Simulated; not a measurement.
Spin states of [H8NSi3]+, started from a rough xTB geometry. Each multiplicity (1, 3) was relaxed separately from this start (or a copy with other small noise):

```xyz
12

Si    -1.6033     0.9447    -0.0759
N     -0.1505     0.1147    -0.0449
Si    -0.0962    -1.7223    -0.0860
Si     1.4510     0.9193     0.1679
H     -2.1619     1.4159    -1.3308
H     -2.3657     1.2611     1.1301
H      0.4048    -2.0227    -1.4531
H     -1.4914    -2.0912     0.0265
H      0.7452    -2.1428     1.0407
H      1.9300     0.5775     1.5112
H      1.0784     2.3386     0.0179
H      2.2595     0.4074    -0.9035
```

Charge 1. Energies are electronic, without zero-point terms. Only these multiplicities were tried. The multiplicity alone is fixed; the spatial state is the one that the search reached.

Question: Which multiplicity is lowest with PBE0/def2-TZVP (unrestricted), and by how much?

Answer: Singlet < triplet. The singlet lies lowest; the triplet follows 57.2 kcal/mol above it.

```csv
state,ΔE (kcal/mol),<S²>,point group,bonding,Hessian
singlet,0.0,0.00,C2,same bonds,minimum
triplet,57.2,2.01,Cs,same bonds,minimum
```

- singlet: Distances (Å): Si1–N2 1.636, Si1–H5 1.470, Si1–H6 1.470, N2–Si3 1.815, N2–Si4 1.815, Si3–H7 1.476, Si3–H8 1.479, Si3–H9 1.476 (the first ones only); angles (°): N2–Si1–H5 119.4, N2–Si1–H6 119.4, H5–Si1–H6 121.1, Si1–N2–Si3 121.6, Si1–N2–Si4 121.6, Si3–N2–Si4 116.8, N2–Si3–H7 106.2, N2–Si3–H8 105.1 (the first ones only).
- triplet: Bonds (Å): Si1–N2 1.813, Si1–H5 1.490, Si1–H6 1.490, N2–Si3 1.814, N2–Si4 1.813, Si3–H7 1.482, Si3–H8 1.475, Si3–H9 1.482 (the first ones only); angles (°): N2–Si1–H5 103.2, N2–Si1–H6 103.2, H5–Si1–H6 113.2, Si1–N2–Si3 120.2, Si1–N2–Si4 119.4, Si3–N2–Si4 120.4, N2–Si3–H7 103.4, N2–Si3–H8 106.9 (the first ones only).
